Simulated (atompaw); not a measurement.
Building the PAW (atompaw) potential for Mg (Z = 12) (PBEsol, non-relativistic).

```
Element                 : Mg
Generator               : atompaw 4.2.0.5
Type                    : PAW
Functional              : PBEsol
Relativity              : non-relativistic
Frozen core             : [Ne]
Valence charge          : 2
Reference configuration : 3s2 3p0
Partial waves           : 3s (bound): rc 3.00 bohr; 3s channel at 0.1 Ry: rc 3.00 bohr; 3p (bound, empty): rc 3.00 bohr; 3p channel at 0.45 Ry: rc 3.00 bohr; 3d channel at -0.1 Ry: rc 3.00 bohr
Local potential         : troulliermartins scheme with l = 3 at -0.5 Ry, radius 2.00 bohr
Core correction         : smooth core density matched at 2.85 bohr
Augmentation charge     : sinc compensation charge, radius 2.35 bohr; PAW radius 3.00 bohr; waves and projectors: custom rrkj vanderbiltortho
```

What the tests gave:

```
Cutoffs needed                                           : 6 Ry and 6 Ry (the cutoffs (Ry, on a coarse ladder) from which the occupation-weighted sum of valence levels, in a spherical-Bessel basis at the reference potential, stays within 10 and 1 mRy of its value at 400 Ry)
Ghost test                                               : no extra level below or beside the all-electron valence levels (s, p, d, f tested) (spherical-Bessel basis up to 400 Ry, 20 bohr box)
Lowest eigenvalue of the overlap operator                : 0.38 (s channel)
Overlap eigenvalues printed by atompaw (projector basis) : 0.111, 0.502, 74, 250, 695
Warning                                                  : the pseudo core plus compensation charge is negative at some radii, so no UPF file was written
Share of each valence orbital outside the PAW sphere     : 3s 49 %, 3p 77 %
```

Generation and tests took about 0.46 s on one core of a shared server CPU.
